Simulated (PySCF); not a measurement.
Polarisability and C₆ of Rn⁴⁸⁺ (radon, charge +48)

[Kr] 4d2, high-spin 3F determinant. All numbers are calculated (PySCF 2.14, the spin-free X2C one-electron Hamiltonian (Gaussian nucleus), in an uncontracted even-tempered set (18 s from 6.1 bohr⁻², ratio 2.5; 14 p from 8 bohr⁻², ratio 2.5; 8 d from 8 bohr⁻², ratio 2.5; 4 f from 32 bohr⁻², ratio 2.7; 3 g from 49 bohr⁻², ratio 2.7)). Coupled (time-dependent) response in atomic units; α is the mean over directions.

```
method  mean α (bohr³)  C₆ (like pair)      S(−4)
  PBE0         0.02068        0.005035  0.0001184
```

S(−4) is the Cauchy moment in α(ω) = α(0) + S(−4) ω² + …

Spin-orbit coupling is absent.

α(iu) at PBE0:

```csv
u (hartree),α(iu) (bohr³)
0,0.02068
2.00,0.02022
4.00,0.01897
8.00,0.01539
12.0,0.01199
16.0,0.009433
20.0,0.007618
30.0,0.005003
40.0,0.003683
60.0,0.002381
100,0.001338
```

A single London oscillator, α(iu) = α/(1 + u²/ω²), gives C₆ = (3/4) ω α². Matching the computed C₆ needs ω = 4 × 0.005035 / (3 × 0.02068²) = 15.7 hartree.

For an ion, C₆ is the dispersion term alone; charge-induced terms of lower order in 1/R come first.

Spin-orbit coupling is strong in this species (close to jj coupling), so the high-spin LS determinant is a model state, not a physical level.
